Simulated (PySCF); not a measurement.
Spinor energies of Cf⁷⁵⁺ (californium, charge +75)

Start: [Ar] 3d5; 3d3/2 filled at m_j = -3/2, -1/2, +1/2, +3/2; 3d5/2 filled at m_j = +5/2. Calculated with PySCF 2.14 in an even-tempered Gaussian basis (15 s from 29 bohr⁻², ratio 2.8; 13 p from 38 bohr⁻², ratio 2.8; 8 d from 38 bohr⁻², ratio 2.8; 3 f from 120 bohr⁻², ratio 3): generalised Hartree-Fock with the X2C-1e Hamiltonian and a Gaussian nucleus; one run each with spin-orbit coupling (SO) switched off, then screened by Boettger's factors.

```csv
spinor shell,electrons,"ε, spin-free (eV)","ε, screened SO (eV)",weight of nominal j (screened SO),"rms radius, screened SO (bohr)"
1s1/2,2,-141896.3,-141766.7,1.000,0.0138
2s1/2,2,-32096.0,-32048.5,1.000,0.0558
2p1/2,2,-27228.6,-31204.8,1.000,0.0465
2p3/2,4,-27228.6,-25866.8,1.000,0.0565
3s1/2,2,-12148.9,-12133.9,1.000,0.139
3p1/2,2,-10758.4,-11799.8,1.000,0.131
3p3/2,4,-10758.4,-10387.8,1.000,0.150
3d3/2,4,-9818.1,-9953.3,0.999,0.127
3d5/2,1,-9818.1,-9671.2,1.000,0.131
```

```csv
quantity,spin-free,screened SO
E (hartree),-26573.64284,-26718.02946
M_J,5/2,5/2
⟨J²⟩,8.750,8.751
⟨L²⟩,0.000,7.417
⟨S²⟩,8.750,2.679
```

Each row is a mean over spinors that exchange with the open shell spreads, by up to 39.166 eV (3p3/2).

Breit and QED terms are absent; they matter most for the inner s and p1/2 levels.

Densities and radii are taken from the X2C orbitals without a picture-change correction, which distorts them close to the nucleus.

Without spin-orbit coupling the j labels of p, d and f shells carry no meaning; the spin-free column gives the mean over the occupied spinors of each nl shell.

Of two timed runs behind this, the shorter needed 8.1 s of wall time and the longer 19 s, on one thread of Arm Neoverse N1. The hosts were shared with other jobs. Work shared with other runs, such as the integrals, isn't counted.
